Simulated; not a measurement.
Input (CCSD(T)/aug-cc-pVDZ):

Input:
```yaml
crystal:
  periodic: [false, false, false]
  atoms:
    - {symbol: C, position_ang: [-0.60931432, -0.07150314, -0.00816678]}
    - {symbol: C, position_ang: [0.60862331, -0.07740318, 0.00545438]}
    - {symbol: H, position_ang: [-1.68778849, -0.07517656, -0.02038983]}
    - {symbol: H, position_ang: [1.68701490, -0.09152508, 0.01735328]}
    - {symbol: H, position_ang: [0.00491965, 1.06013952, 0.01931092]}
basis:
  gaussian:
    orbitals: aug-cc-pVDZ
total_charge: 1
magnetization: {spin_polarized: false}
correlation: {method: ccsd_t, electrons: outside_noble_gas}
output: {forces: true}
```

End of the output:

```
mean field: 0.13 GiB planned
mean field evaluation 1: about -2095.1632 eV, gradient 3.0e1 eV
mean field evaluation 2: about -2095.1635 eV, gradient 3.0e1 eV
mean field evaluation 4: about -2097.6620 eV, gradient 1.6e0 eV
mean field evaluation 8: about -2097.6742 eV, gradient 9.1e-5 eV
mean field evaluation 16: about -2097.6741 eV, gradient 1.5e-1 eV
mean field -2097.67423657 eV, -77.0881063392 hartree, gradient 2.5e-6 eV, S^2 0.000000; 0 other end points of the search recorded, 0 dependent functions left out
2 core orbitals not correlated
reference -2097.67423657 eV, -77.0881063392 hartree; 5, 5 occupied and 66, 66 virtual orbitals, 729 factors
densities: 0.24 GiB planned
second order -6.81962799 eV of doubles, -0.00000000 eV of singles
coupled cluster: 0.19 GiB planned
cycle   1  -7.14844889 eV  change   -3.3e-1 eV  update   6.0e-2
cycle   2  -7.37048933 eV  change   -2.2e-1 eV  update   2.0e-2
cycle   3  -7.41111755 eV  change   -4.1e-2 eV  update   7.9e-3
cycle   4  -7.41340125 eV  change   -2.3e-3 eV  update   2.3e-3
cycle   5  -7.41394399 eV  change   -5.4e-4 eV  update   4.9e-4
cycle   6  -7.41395824 eV  change   -1.4e-5 eV  update   1.2e-4
cycle   7  -7.41399882 eV  change   -4.1e-5 eV  update   2.7e-5
cycle   8  -7.41400351 eV  change   -4.7e-6 eV  update   7.3e-6
cycle   9  -7.41400047 eV  change    3.0e-6 eV  update   1.8e-6
perturbative correction -0.29761775 eV, -0.0109372507 hartree
the calculation of the forces begins
Total energy: -2105.38585479 eV, -77.3715030819 hartree
Atom 0 at    -0.609314    -0.071503    -0.008167 Å, force    -2.618898    -0.081299    -0.030996 eV/Å
Atom 1 at     0.608623    -0.077403     0.005454 Å, force     2.618025    -0.106668     0.027572 eV/Å
Atom 2 at    -1.687788    -0.075177    -0.020390 Å, force    -0.498325     0.028878    -0.005093 eV/Å
Atom 3 at     1.687015    -0.091525     0.017353 Å, force     0.498571     0.024049     0.006057 eV/Å
Atom 4 at     0.004920     1.060140     0.019311 Å, force     0.000627     0.135041     0.002460 eV/Å
Dipole moment:     0.000955     0.205897     0.003751 e Å
```

It need not be the lowest isomer of its formula.
